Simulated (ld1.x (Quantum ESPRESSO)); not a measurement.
# manganese (Mn): excitation energies, all-electron against RRKJ

ld1.x (Quantum ESPRESSO) 7.5 input, shortened:

```
&input
   title='Mn', zed=25., rel=1, dft='PBE', iswitch=3,
   config='[Ar] 3d5 4s1.5 4p0'
 /
 &inputp
   pseudotype=2, tm=.false., rho0=0.02, lloc=-1, rcloc=0.75,
   nlcc=.true., new_core_ps=.true.
 /
3
3S  1  0   2.00   0.00  0.90  0.90  0.0
3P  2  1   6.00   0.00  1.05  1.05  0.0
3D  3  2   5.00   0.00  2.00  2.00  0.0
 &test
   configts(1)='3s2 3p6 3d5 4s1.5 4p0'
 /
```

Occupied shells without a wave of their own: 4s. They enter only through the test configuration that unscreens the potential, and ld1.x also counts them in the model core charge.

Energies are relative to the spin-unpolarised reference configuration 3s2 3p6 3d5 4s1.5 4p0; without spin polarisation the order of configurations can differ from experiment. The frozen-core shift is the all-electron ΔE with the core orbitals held at their reference shape minus the fully relaxed ΔE.

ld1.x takes every shell without a wave as core, so the model core holds the 4s electrons as well and exchange and correlation see them twice. This cancels in the reference configuration, but the file is broken for other ones, and its errors say nothing about a proper core correction.

```json
{"valence configuration": "3s2 3p6 3d5 4s2 4p0", "charge": "0", "ΔE all-electron (eV)": "-3.361", "error AE − PS (meV)": "+21", "frozen-core shift (meV)": "-0.4"}
{"valence configuration": "3s2 3p6 3d5 4s1 4p0", "charge": "+1", "ΔE all-electron (eV)": "5.055", "error AE − PS (meV)": "-100", "frozen-core shift (meV)": "+0.4"}
{"valence configuration": "3s2 3p6 3d5 4s0 4p0", "charge": "+2", "ΔE all-electron (eV)": "20.654", "error AE − PS (meV)": "-592", "frozen-core shift (meV)": "+1.7"}
{"valence configuration": "3s2 3p6 3d6 4s1 4p0", "charge": "0", "ΔE all-electron (eV)": "-3.718", "error AE − PS (meV)": "+4.6", "frozen-core shift (meV)": "+2.3"}
{"valence configuration": "3s2 3p6 3d5 4s1 4p1", "charge": "0", "ΔE all-electron (eV)": "0.497", "error AE − PS (meV)": "-89", "frozen-core shift (meV)": "0.0"}
{"valence configuration": "3s2 3p6 3d4 4s0 4p0", "charge": "+3", "ΔE all-electron (eV)": "53.174", "error AE − PS (meV)": "-850", "frozen-core shift (meV)": "-1.3"}
{"valence configuration": "3s2 3p6 3d6 4s0 4p0", "charge": "+1", "ΔE all-electron (eV)": "3.452", "error AE − PS (meV)": "-172", "frozen-core shift (meV)": "+3.6"}
```

Levels in the configuration 3s2 3p6 3d6 4s0 4p0:

| level | all-electron (eV) | pseudo (eV) |
| --- | --- | --- |
| 3s | -88.967 | -89.200 |
| 3p | -57.861 | -58.068 |
| 3d | -10.705 | -11.041 |

A variational frozen-core shift is positive and of second order in the change. This column holds negative values, so the frozen-core run of ld1.x carries numerical noise or an error of first order here, and the column gives no more than the rough size of the effect.

Time and hardware: the run behind this took 2.7 s of wall time on one thread (processor not recorded).
